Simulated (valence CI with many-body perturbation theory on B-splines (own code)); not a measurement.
Results of a calculation; reference values are marked as such.
Ladder of approximations for Mt⁴⁴⁺

Level of theory: valence CI with perturbative core correlation (CI+MBPT): five valence electrons over a frozen Dirac-Fock core [Kr] 4d10 4f14, radial functions for each j: 9 s, 9 p, 8 d, 6 f, 3 g, 1 h, with the one-electron correlation potential Σ1 (screened to all orders), the two-electron term Σ2, the three-electron term Σ3, Breit, model QED; selected single and double excitations, second order for the rest (own B-spline code, finite nucleus).

No measured spectrum was set against this ion. As an estimate, large intervals hold to a few tenths of a per cent, small ones and those within an open d or f shell to about a per cent. The list stops below the first excitations out of the core. The start configuration was taken from a lighter ion of the sequence.

Each rung adds one term. CI alone is the Dirac-Coulomb CI over the frozen core; QED comes last and gives the full result, which names the levels. Energies are above (5s^2 5p1/2^2 5p3/2) J=3/2 on the same rung, in cm⁻¹.

Levels are named by their leading jj configuration (3d3/2^4 stands for four electrons in 3d with j = 3/2), which in mixed levels can hold well under half, so a name can repeat and another be missing.

| Level | CI alone |
| --- | --- |
| (5s^2 5p1/2^2 5d3/2) J=3/2 | 1292060 |
| (5s^2 5p1/2^2 5d5/2) J=5/2 | 1651540 |
| (5s^2 5p1/2 5p3/2^2) J=3/2 | 1752380 |
| (5s^2 5p1/2 5p3/2^2) J=5/2 | 1787750 |
| (5s^2 5p1/2 5p3/2^2) J=1/2 | 1836220 |
| (5s 5p1/2^2 5p3/2^2) J=5/2 | 2608210 |
| (5s 5p1/2^2 5p3/2^2) J=1/2 | 2714890 |
| (5s 5p1/2^2 5p3/2^2) J=3/2 | 2726060 |

(1) What do these energies become with core correlation, Breit and QED?

(2) How does the ionisation energy move along the ladder, and which term matters most?

Answers

(1) (5s^2 5p1/2^2 5d3/2) J=3/2 1288220 (-3837); (5s^2 5p1/2^2 5d5/2) J=5/2 1641320 (-10218); (5s^2 5p1/2 5p3/2^2) J=3/2 1749950 (-2423); (5s^2 5p1/2 5p3/2^2) J=5/2 1784000 (-3743); (5s^2 5p1/2 5p3/2^2) J=1/2 1831210 (-5007); (5s 5p1/2^2 5p3/2^2) J=5/2 2603840 (-4373); (5s 5p1/2^2 5p3/2^2) J=1/2 2705390 (-9492); (5s 5p1/2^2 5p3/2^2) J=3/2 2712500 (-13560).

(2) CI alone 1775.0, + Σ1 1777.4, + Σ2 1778.6, + Σ3 1778.4, + Breit 1776.8, + QED 1776.5 eV. The largest step is Σ1, 2.4 eV.

The run behind this took 2 min of wall time on one thread of Arm Neoverse V2. The host was shared with other jobs, which can slow a run.
